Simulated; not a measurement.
One start relaxed at several levels (unnamed code in def2-TZVP with def2 ECPs; correlated levels with the program's default frozen cores; the program runs unrestricted): stibine, multiplicity 3.

```xyz
4

Sb     0.0122     0.0213     0.7331
H     -0.8659    -1.0406    -0.2219
H     -0.4830     1.2597    -0.2518
H      1.3367    -0.2404    -0.2594
```
Charge 0, spin multiplicity 3.

CCSD(T) started from a stationary point reached with PBE0/def2-TZVP with def2 ECPs. Bonds are judged by distance (1.2 times the sum of covalent radii, 1.32 for bridging hydrogen, 1.5 where pieces are held stiffly; atoms across a flat four-ring of two O, N, S or halogen bridges, and doubly bridged s-block atoms, are not joined).

The multiplicity alone is fixed; the levels may sit in different spatial states.

```
level                                                                                                                                                           first stationary point  lowering from it (kcal/mol)                                    final structure  point group  Sb–H bonds (Å)  lowest mode (cm⁻¹)  rough cost (core-s, shared machine)
------------  ------------------------------------------------------------------------------------------------------------------------------------------------------------------------  ---------------------------  -------------------------------------------------  -----------  --------------  ------------------  -----------------------------------
PBE                                                                                                                                                minimum of the loosely bound pieces                          0.0  separated H2Sb + H (closest contact Sb···H 3.5 Å)           Cs  1.728 to 1.729                  31                                   90
r2SCAN                                                                                                                                                                         minimum                          0.0                                         same bonds          C2v  1.702 to 1.850                 552                                   80
B3LYP (VWN5)                                                                                                     very flat minimum (lowest mode 12 cm⁻¹; its symmetry is not resolved)                          0.0   separated H2Sb + H (closest contact H···H 5.7 Å)           C1           1.719                  12                                   70
PBE0          no bound minimum reached, the pieces drift apart (imaginary modes left, in cm⁻¹: 28i, 12i; soft motions of the loose pieces against each other, too small to be resolved)                          0.0   separated H2Sb + H (closest contact H···H 4.5 Å)           C1  1.711 to 1.712                   -                                   60
CCSD(T)            no bound minimum reached, the pieces start and stay apart (imaginary modes left, in cm⁻¹: 26i; a soft motion of the loose pieces, which is too small to be resolved)                          0.0   separated H2Sb + H (closest contact H···H 4.5 Å)           C1           1.705                   -       900 (from a pre-relaxed start)
```

Spin–orbit coupling is left out, which matters for heavy atoms.
PBE: At this level the state lies 68.4 kcal/mol above the end found at multiplicity 1.
PBE, B3LYP (VWN5), PBE0: At the end point <S²> = 2.00.
PBE, B3LYP (VWN5), PBE0, CCSD(T): Which piece holds the spin is not read from the run.
PBE, B3LYP (VWN5), PBE0, CCSD(T): Distances between the pieces and their soft modes are only loosely converged.
r2SCAN: At this level the state lies 58.8 kcal/mol above the end found at multiplicity 1.
r2SCAN: At the end point <S²> = 2.02.
B3LYP (VWN5): At this level the state lies 69.7 kcal/mol above the end found at multiplicity 1.
PBE0: At this level the state lies 67.8 kcal/mol above the end found at multiplicity 1.
CCSD(T): At this level the state lies 67.5 kcal/mol above the end found at multiplicity 1.
CCSD(T): At the end point <S²> of the reference = 2.02.
CCSD(T): Frozen orbitals beyond the core potentials: 4.
